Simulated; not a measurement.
Total energies of C₆H₁₀MnO₆ (relaxed from a model of cis-Mn(H2O)2(malonaldehydate)2, whose bonding it doesn't keep) from the program at PBE-D4/def2-TZVP, gas phase (1 Eh = 27.2114 eV = 2625.5 kJ/mol). The reference geometry is relaxed at r2SCAN-D4/def2-SVP.

```json
{"state": "charge 0 sextet", "geometry": "reference", "energy (Eh)": "-1836.45180"}
{"state": "charge 1 quintet", "geometry": "reference", "energy (Eh)": "-1836.19797"}
{"state": "free Mn atom (sextet)", "geometry": "–", "energy (Eh)": "-1150.72327"}
{"state": "free O atom (triplet)", "geometry": "–", "energy (Eh)": "-75.00967"}
{"state": "free H atom (doublet)", "geometry": "–", "energy (Eh)": "-0.49962"}
{"state": "free C atom (triplet)", "geometry": "–", "energy (Eh)": "-37.79597"}
```

Other spin states of the ions weren't run at this level and may lie lower.

Task: Work out the vertical ionisation energy to the quintet.

Result: E(charge 1 quintet) − E(charge 0 sextet) = -1836.19797 − (-1836.45180) = 0.25383 Eh = 6.91 eV. For comparison, −ε of the highest occupied level of the spin that leaves is 4.05 eV at this level, 2.86 eV less.

Task: What is the binding energy per atom against free atoms?

Result: Atoms: 1 × (-1150.72327) + 6 × (-75.00967) + 10 × (-0.49962) + 6 × (-37.79597) = -1832.55331 Eh. Binding: -1832.55331 − (-1836.45180) = 3.89849 Eh = 106.08 eV, or 4.61 eV for each of 23 atoms (no zero-point energy, no counterpoise term).

At PBE-D4/def2-TZVP the charge 1 quintet is spin-contaminated (final ⟨S²⟩ up to 6.18, 6.00 for a pure state).  The doublet lies 0.85 eV above the sextet at this level but is left out (at the level of its geometry, ⟨S²⟩ 1.50, where a pure state has 0.75). The quartet lies 0.04 eV below the sextet at this level but is left out (at the level of its geometry, ⟨S²⟩ 4.12, where a pure state has 3.75).

Two timed runs behind this (PBE-D4/def2-TZVP single point; inputs of 23 atoms) took 15 s of wall time each, on 8 threads of Arm Neoverse V1. Launch command: `dft run in.yaml --threads 8 --pin off --events-out ev --progress --plain --max-ram 19148MiB`. The hosts were shared, and the program was a development build.
